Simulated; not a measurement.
Results of a calculation; reference values are marked as such.
Ar2+, configuration [Ne] 3s1 3p(1/2: 2, 3/2: 3) (not the ground configuration). Code: a radial shooting solver on a logarithmic mesh with Libxc functionals. Model: Dirac Kohn-Sham, relativistic LDA (MacDonald-Vosko exchange, VWN5 correlation), spin-unpolarised, spherical densities, finite nucleus; Fermi nuclear charge, rms radius 3.4274 fm.

Unscreened Slater integrals over Kohn-Sham orbitals (eV). Large and small components are both included.

F0(3p3/2,3p3/2): 16.814
F2(3p3/2,3p3/2): 8.4718
F0(3p3/2,3p1/2): 16.853
G2(3p3/2,3p1/2): 8.4885
F0(3p3/2,3s1/2): 17.588
G1(3p3/2,3s1/2): 11.682
F0(3p3/2,2p3/2): 22.904
F2(3p3/2,2p3/2): 4.1786
G0(3p3/2,2p3/2): 1.6809
G2(3p3/2,2p3/2): 1.7026
F0(3p1/2,3p1/2): 16.891
F0(3p1/2,3s1/2): 17.632
G1(3p1/2,3s1/2): 11.719
F0(3p1/2,2p3/2): 23.001
G2(3p1/2,2p3/2): 1.7049
F0(3s1/2,3s1/2): 18.480
F0(3s1/2,2p3/2): 24.587
G1(3s1/2,2p3/2): 1.9445
F0(2p3/2,2p3/2): 66.018
F2(2p3/2,2p3/2): 30.701

The run behind this took 0.06 s on one thread (processor not recorded).
